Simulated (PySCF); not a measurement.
# Spinor energies of Ra⁶¹⁺ (radium, charge +61)

Start: [Ar] 3d9; 3d3/2 filled at m_j = -3/2, -1/2, +1/2, +3/2; 3d5/2 filled at m_j = -3/2, -1/2, +1/2, +3/2, +5/2. Calculated with PySCF 2.14 in an even-tempered Gaussian basis (15 s from 19 bohr⁻², ratio 2.8; 13 p from 25 bohr⁻², ratio 2.8; 8 d from 25 bohr⁻², ratio 2.8; 3 f from 90 bohr⁻², ratio 3): generalised Hartree-Fock with the X2C-1e Hamiltonian and a Gaussian nucleus; one run each with spin-orbit coupling (SO) switched off, then screened by Boettger's factors.

```tsv
spinor shell	electrons	ε, spin-free (eV)	ε, screened SO (eV)	weight of nominal j (screened SO)	rms radius, screened SO (bohr)
1s1/2	2	-108457.8	-108400.0	1.000	0.0163
2s1/2	2	-23191.9	-23173.6	1.000	0.0659
2p1/2	2	-20188.3	-22456.7	1.000	0.0554
2p3/2	4	-20188.3	-19353.5	1.000	0.0643
3s1/2	2	-8432.4	-8427.2	1.000	0.165
3p1/2	2	-7561.8	-8117.8	1.000	0.157
3d3/2	4	-6797.2	-6892.1	0.999	0.149
3d5/2	5	-6797.2	-6731.5	0.999	0.153
```

(1) Where does 3p3/2 lie, and what is the 3p spin-orbit splitting (screened SO)?

```json
{"quantity": "E (hartree)", "spin-free": "-21648.72845", "screened SO": "-21710.06872"}
{"quantity": "M_J", "spin-free": "5/2", "screened SO": "5/2"}
{"quantity": "⟨J²⟩", "spin-free": "8.750", "screened SO": "8.750"}
{"quantity": "⟨L²⟩", "spin-free": "6.000", "screened SO": "6.136"}
{"quantity": "⟨S²⟩", "spin-free": "0.750", "screened SO": "0.886"}
```

Each row is a mean over spinors that exchange with the open shell spreads, by up to 32.949 eV (3p3/2).

Breit and QED terms are absent; they matter most for the inner s and p1/2 levels.

Densities and radii are taken from the X2C orbitals without a picture-change correction, which distorts them close to the nucleus.

Without spin-orbit coupling the j labels of p, d and f shells carry no meaning; the spin-free column gives the mean over the occupied spinors of each nl shell.

Answers

(1) At -7351.9 eV, 765.86 eV above 3p1/2.

Time and hardware: of two timed runs behind this, the shorter needed 5.5 s of wall time and the longer 6.4 s, on one thread of Arm Neoverse N1. The hosts were shared, so the times are rough. Work shared with other runs, such as the integrals, isn't counted.
